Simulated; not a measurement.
Reaction (formal loss of a carbene): `C/C=C1\N[SiH2]1` → `C=C1N[SiH2]1` + `[CH2]` (triplet)

Program: an electronic-structure code. Geometries: PBE0-D4/def2-TZVP. ΔE: electronic, gas phase. CBS: MP2 limit from def2 TZ/QZ plus the TZ coupled-cluster correction, frozen cores. This one scheme is used for every species. DFT in def2-TZVPP. B3LYP here is the variant with VWN-RPA as its local correlation; programs differ in this. Triplets are unrestricted, without spin–orbit coupling.

```json
{"level": "PBE-D4", "ΔE (kcal/mol)": "107.6", "difference from CCSD(T)/CBS": "1.5"}
{"level": "r2SCAN-D4", "ΔE (kcal/mol)": "100.5", "difference from CCSD(T)/CBS": "-5.6"}
{"level": "ωB97X-V", "ΔE (kcal/mol)": "108.2", "difference from CCSD(T)/CBS": "2.1"}
{"level": "B2PLYP", "ΔE (kcal/mol)": "103.5", "difference from CCSD(T)/CBS": "-2.6"}
{"level": "BLYP", "ΔE (kcal/mol)": "100.8", "difference from CCSD(T)/CBS": "-5.3"}
{"level": "B3LYP", "ΔE (kcal/mol)": "101.6", "difference from CCSD(T)/CBS": "-4.5"}
{"level": "r2SCAN0", "ΔE (kcal/mol)": "99.0", "difference from CCSD(T)/CBS": "-7.1"}
{"level": "HF/def2-TZVPP", "ΔE (kcal/mol)": "70.1", "difference from CCSD(T)/CBS": "-36.0"}
{"level": "SCS-MP2/def2-QZVPP", "ΔE (kcal/mol)": "108.5", "difference from CCSD(T)/CBS": "2.4"}
{"level": "MP2/CBS(def2)", "ΔE (kcal/mol)": "109.4", "difference from CCSD(T)/CBS": "3.3"}
{"level": "CCSD(T)/CBS", "ΔE (kcal/mol)": "106.1", "difference from CCSD(T)/CBS": "0"}
```

Largest T1 diagnostic among the species: 0.014.

From PBE to PBE0 (25 % exact exchange), in def2-TZVPP and without D4, ΔE moves by −1.9 kcal/mol. Leaving LDA and LC-ωPBE aside and taking each functional with its dispersion term where it has one, the values, not all of them listed here, spread over 8.6 kcal/mol, from r2SCAN0-D4 to ωB97X-V. LDA lies +17.6 kcal/mol from PBE without D4.

CCSD(T)/CBS has its own doubt, a few kJ/mol and more with outer-core shells, so smaller differences from it don't rank the levels.

Wall times of runs on species here (3 to 12 atoms): LC-wPBE/def2-TZVPP single point (3 runs), 0.55 to 2.8 s each; PBE0-D4/def2-TZVPP single point (3 runs), 0.5 to 3.4 s each; r2SCAN-D4/def2-TZVPP single point (3 runs), 0.91 to 5.5 s each; wB97X-V/def2-TZVPP single point (3 runs), 0.96 to 8 s each; PBE0-D4/def2-TZVP relaxation (3 runs), 2.4 to 34 s each; PBE0-D4/def2-TZVP vibrational analysis (3 runs), 1.9 s to 2.2 min each. They ran on 2 to 4 threads of various AMD EPYC and Arm Neoverse processors. The hosts were shared, so the times are rough. The program was a development build.
